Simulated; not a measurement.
All-electron atom: Th2+ in [Rn] 5f1 6d1. Method: Dirac Kohn-Sham, PBE, spin-unpolarised, spherical densities, point nucleus; open shells fill j = l - 1/2 first; computed with a radial shooting solver on a logarithmic mesh with Libxc functionals.

Radial electron density D(r) = 4 pi r^2 rho(r):

r (bohr),D(r) (e/bohr)
0.002247,55.90
0.00307,77.06
0.004194,100.7
0.005684,122.1
0.007765,136.0
0.01061,136.6
0.01449,126.5
0.01964,121.4
0.02683,138.1
0.03666,167.0
0.05008,168.7
0.06788,143.3
0.09273,148.8
0.1267,166.4
0.1731,122.3
0.2346,103.7
0.3204,117.6
0.4378,71.05
0.5933,39.73
0.8105,31.07
1.107,16.39
1.513,9.351
2.05,5.321
2.801,1.731
3.826,0.3372
5.227,0.04461
7.085,0.002943

D(r) has 4 maxima, at r = 0.00919, 0.0434, 0.121, 0.303 bohr, and minima at 0.0186, 0.0765, 0.217 bohr, inside which lie 2.05, 10.90, 30.20 electrons.

Cost: the calculation behind this took 0.22 s (wall time) on one thread (processor not recorded).
